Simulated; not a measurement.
The multiplicity was assumed; other spin states weren't computed. def2 core potentials replace the inner electrons of Ta, W.

B3LYP has the VWN-RPA correlation part, as in Gaussian. 

Cartesian coordinates (Å):
```xyz
29

Ta     1.5234     0.0180     0.0788
W     -0.6275     2.5256     0.0952
W     -0.7247     0.1568     2.4958
W     -3.1520     0.2811     0.1492
W     -0.8985    -2.2379     0.1255
W     -0.8013     0.1307    -2.2748
O      1.2241     1.9822     0.0697
O      1.1447     0.0487     2.0291
O      0.9978    -1.9054     0.0919
O      1.0770     0.0252    -1.8645
O     -0.6445     2.0372     1.9836
O     -2.5388     2.1192     0.1296
O     -0.7060     2.0175    -1.7858
O     -2.6150     0.2627     2.0110
O     -0.8596    -1.7265     2.0084
O     -2.7511    -1.6144     0.1537
O     -2.6749     0.2426    -1.7281
O     -0.9234    -1.7478    -1.7626
O      3.4341    -0.1726    -0.0314
C      4.5721    -0.7586    -0.5606
H      4.5823    -1.8601    -0.3820
H      5.4934    -0.3302    -0.0978
H      4.6378    -0.5958    -1.6626
O     -0.5722     4.2569     0.0851
O     -0.7399     0.1689     4.2279
O     -4.8792     0.3791     0.1760
O     -1.0390    -3.9648     0.1367
O     -0.8713     0.1232    -4.0060
O     -0.6675     0.1384     0.1090
```
Charge -2, spin multiplicity 1.

Give the HOMO and total energy at the level B3LYP-D3(BJ)/def2-SVP // PBE-D3(BJ)/def2-SVP.


| Property | Value |
|---|---|
| HOMO | -1.97 eV |
| total energy | -1862.3292 Ha |
